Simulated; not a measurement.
A set of 12 reactions (redistribution), with CCSD(T)/CBS values in kJ/mol:

| reaction | ΔE |
| --- | --- |
| `C[SiH2][AlH][F]` + `O[SiH]([AlH2])S` → `C[SiH2][AlH][AlH2]` + `O[SiH](F)S` | 34.3 |
| `O=C([SiH3])[SeH]` + `N[SiH2][AlH][S][SiH3]` → `N[SiH2][AlH][SeH]` + `O=C([SiH3])S[SiH3]` | -6.4 |
| `C[CH2][Al]([NH2])[CH](C)C` + `[OH][AlH][OH]` → `C[CH2][Al]([NH2])[OH]` + `C[CH](C)[AlH][OH]` | 0.6 |
| `C[SiH2]BBr` + `CNP` → `C[SiH2]P` + `CNBBr` | -211.3 |
| `C[SiH2]BBr` + `[OH][GeH2][Br]` → `BrBBr` + `C[SiH2][GeH2][OH]` | -15.9 |
| `[AlH2][NH][SiH2][SiH3]` + `C[O][InH][CH3]` → `[CH3][InH][O][SiH3]` + `C[SiH2][NH][AlH2]` | -220.6 |
| `CB[SiH2]Cl` + `[AlH2][SiH2][SiH2][SiH3]` → `CB[SiH2][SiH2][AlH2]` + `[SiH3][SiH2]Cl` | 8.4 |
| `C[B](F)[SbH][Cl]` + `C[SiH3]` → `CB(C)F` + `[SiH3][SbH][Cl]` | -40.1 |
| `C[O][SnH2][S]C` + `C[SiH2][Al]([F])[Cl]` → `C[O][SnH]([Cl])[S]C` + `C[SiH2][AlH][F]` | 67.4 |
| `C[SiH2]BBr` + `Br[SiH](Br)Br` → `B[SiH2]C` + `Br[Si](Br)(Br)Br` | 16.5 |
| `COB(C)Br` + `BB(O)Br` → `COB(Br)Br` + `BB(C)O` | 41.8 |
| `[AlH2][SiH2]S` + `C[S][GeH3]` → `CS[SiH2]S` + `[AlH2][GeH3]` | -48.6 |

Calculated with an electronic-structure code (gas phase, PBE0-D4/def2-TZVP geometries, no zero-point term in ΔE). CCSD(T)/CBS adds triple-zeta CCSD(T) − MP2 to the extrapolated MP2 energy (def2 sets, frozen cores). This one scheme is used for every species. Functionals use def2-TZVPP. B3LYP here is the variant with VWN-RPA as its local correlation; programs differ in this. Elements past krypton have def2 core potentials. For Br, Ge, In, Sb, Se, Sn outer-core shells are correlated without core-valence functions, which leaves a few kJ/mol of doubt a bond. Scalar relativity is left out up to krypton. One conformer a species, not always the lowest. Close contacts that the SMILES don't draw, and that count in the energies: S···Al 2.49 Å in `O[SiH]([AlH2])S`; H···Al 2.00 Å in `N[SiH2][AlH][S][SiH3]`; H···Al 2.01 Å in `[AlH2][SiH2][SiH2][SiH3]`.

**Question.** Give the mean, mean absolute and largest difference (level minus CCSD(T)/CBS, kJ/mol) for: PBE-D4, B3LYP-D4, ωB97X-V, r2SCAN, PBE0, HF/def2-TZVPP, MP2/def2-TZVPP, SCS-MP2/def2-TZVPP, CCSD/def2-TZVPP, CCSD(T)/def2-TZVPP, HF/def2-QZVPP, SCS-MP2/def2-QZVPP, HF/CBS(def2), MP2/CBS(def2). (Estimate.)

**Answer.** The calculation gave: 
```json
{"level": "PBE-D4", "mean": "4.4", "mean absolute": "6.4", "largest": "34.3"}
{"level": "B3LYP-D4", "mean": "0.9", "mean absolute": "2.3", "largest": "11.2"}
{"level": "ωB97X-V", "mean": "1.6", "mean absolute": "2.4", "largest": "9.9"}
{"level": "r2SCAN", "mean": "2.0", "mean absolute": "4.1", "largest": "9.4"}
{"level": "PBE0", "mean": "2.5", "mean absolute": "4.6", "largest": "21.0"}
{"level": "HF/def2-TZVPP", "mean": "-3.1", "mean absolute": "11.1", "largest": "-33.7"}
{"level": "MP2/def2-TZVPP", "mean": "-0.7", "mean absolute": "3.8", "largest": "-12.2"}
{"level": "SCS-MP2/def2-TZVPP", "mean": "-0.4", "mean absolute": "2.4", "largest": "-9.4"}
{"level": "CCSD/def2-TZVPP", "mean": "0.6", "mean absolute": "2.7", "largest": "-8.7"}
{"level": "CCSD(T)/def2-TZVPP", "mean": "1.4", "mean absolute": "2.1", "largest": "6.0"}
{"level": "HF/def2-QZVPP", "mean": "-3.3", "mean absolute": "11.2", "largest": "-33.5"}
{"level": "SCS-MP2/def2-QZVPP", "mean": "-1.2", "mean absolute": "2.1", "largest": "-12.0"}
{"level": "HF/CBS(def2)", "mean": "-3.4", "mean absolute": "11.3", "largest": "-33.5"}
{"level": "MP2/CBS(def2)", "mean": "-2.1", "mean absolute": "4.2", "largest": "-15.3"}
```

The largest T1 diagnostic in the set is 0.017, for `O=C([SiH3])S[SiH3]` (customary mark 0.02).

CCSD(T)/CBS is a level of theory with its own doubt, and the functionals carry their triple-zeta basis error, so these figures describe this set and don't rank the functionals.

Wall times of runs on species here (4 to 21 atoms): PBE-D4/def2-TZVPP single point (45 runs), 0.45 to 11 s each on 2 to 4 threads, plus one NVIDIA H100 GPU for 3 of the runs; B3LYP-D4/def2-TZVPP single point (45 runs), 0.6 to 19 s each on 2 to 4 threads, plus one NVIDIA H100 GPU for 3 of the runs; wB97X-V/def2-TZVPP single point (45 runs), 1.1 to 23 s each on 2 to 4 threads, plus one NVIDIA H100 GPU for 3 of the runs; CCSD(T)/def2-QZVPP single point, 23 s on 4 threads; PBE0-D4/def2-TZVP relaxation (45 runs), 2.6 s to 4 min each on 2 to 4 threads, plus one NVIDIA H100 GPU for 5 of the runs; PBE0-D4/def2-TZVP vibrational analysis (34 runs), 11 s to 5.6 min each on 2 to 4 threads, plus one NVIDIA H100 GPU for 2 of the runs. They ran on various AMD EPYC, Arm Neoverse and Intel Xeon processors (where recorded). Some hosts and some GPUs were shared, so the times are rough. The program was a development build.
